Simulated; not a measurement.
Two isomers of C3H10BN: A = `BNC(C)C`, B = `CBC(C)N`.

Isolated molecules relaxed with PBE0-D4/def2-TZVP; ΔE leaves out vibrations. CBS: MP2 limit from def2 TZ/QZ plus the TZ coupled-cluster correction, frozen cores. DFT in def2-TZVPP. B3LYP here is the variant with VWN-RPA as its local correlation; programs differ in this. One conformer a species, not always the lowest.

Q: Which is lower in electronic energy at CCSD(T)/CBS, and by how much? (Estimate.)

A: Computed: A, by 29.0 kcal/mol.

Q: Give E(B) − E(A) in kcal/mol with B3LYP, CCSD/def2-TZVPP, CCSD(T)/def2-TZVPP, PBE0-D4, B3LYP-D4, B2PLYP, MP2/def2-TZVPP. (Estimate.)

A: The calculation gave: B3LYP 29.1, CCSD/def2-TZVPP 29.3, CCSD(T)/def2-TZVPP 29.7, PBE0-D4 27.9, B3LYP-D4 29.2, B2PLYP 29.6, MP2/def2-TZVPP 30.0. None reverses the order clearly.

Largest T1 diagnostic: 0.011.

Wall-clock times of runs on species here: CCSD(T)/def2-TZVPP single point (2 runs), 11 to 15 min each. They ran on 4 threads of Arm Neoverse V1 or Arm Neoverse V2. Shared hosts; development build.
